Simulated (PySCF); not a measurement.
Isomers of C9H8F2O, one GFN2-xTB conformer each. Single-point energies are computed at PBE0/pcSseg-1 (PySCF, gas phase, no added dispersion term), electronic only.

| SMILES | GFN2-xTB relative energy (kJ/mol) |
| --- | --- |
| FC(F)c1cccc2c1COC2 | 0.0 |
| C=Cc1ccccc1OC(F)F | 82.3 |
| FC(F)[C@H]1OCc2ccccc21 | 1.6 |

Conformers: `[F:1][CH:2]([F:3])[c:4]1[cH:5][cH:6][cH:7][c:8]2[c:9]1[CH2:10][O:11][CH2:12]2` with F1–C2–C4–C5 123°; `[CH2:1]=[CH:2][c:3]1[cH:4][cH:5][cH:6][cH:7][c:8]1[O:9][CH:10]([F:11])[F:12]` with C1–C2–C3–C4 -23°, C7–C8–O9–C10 101°, C8–O9–C10–F11 -88°; `[F:1][CH:2]([F:3])[C@H:4]1[O:5][CH2:6][c:7]2[cH:8][cH:9][cH:10][cH:11][c:12]21` with F1–C2–C4–O5 -76°, C2–C4–O5–C6 106°, C4–O5–C6–C7 14°, O5–C6–C7–C8 173°, C2–C4–C12–C11 68°.

**Question.** What does PBE0/pcSseg-1 give for the same structures?

**Answer.** 
| SMILES | PBE0/pcSseg-1 E (Eh) | PBE0/pcSseg-1 (kJ/mol) | GFN2-xTB (kJ/mol) | point group |
| --- | --- | --- | --- | --- |
| FC(F)[C@H]1OCc2ccccc21 | -621.93355 | 0.0 | 1.6 | C1 |
| FC(F)c1cccc2c1COC2 | -621.92954 | 10.5 | 0.0 | near Cs |
| C=Cc1ccccc1OC(F)F | -621.91657 | 44.6 | 82.3 | C1 |

GFN2-xTB puts FC(F)c1cccc2c1COC2 lowest instead; measured from each level's own lowest isomer, the values differ by up to 37.7 kJ/mol (C=Cc1ccccc1OC(F)F: 82.3 against 44.6). As drawn, the highest has a C=C bond outside aromatic rings, which the lowest lacks.

**Question.** Which frontier levels, dipoles and rotational constants go with these structures?

**Answer.** 
```
                SMILES  HOMO (eV, PBE0/pcSseg-1)  LUMO (eV)  dipole (D)       A, B, C (MHz)
FC(F)[C@H]1OCc2ccccc21                     -7.14      -0.55        1.63  1539, 831.3, 639.5
    FC(F)c1cccc2c1COC2                     -6.95      -1.03        3.39  1348, 865.6, 585.6
     C=Cc1ccccc1OC(F)F                     -7.10      -1.45        3.30  1322, 749.6, 511.1
```

Timing: 3 timed runs behind this (PBE0/pcSseg-1 NMR shielding; inputs of 20 atoms) took 47 to 52 s of wall time each, on one thread of Arm Neoverse V1 or Intel Xeon 6975P-C (where recorded). Some hosts were shared with other jobs, which can slow a run.
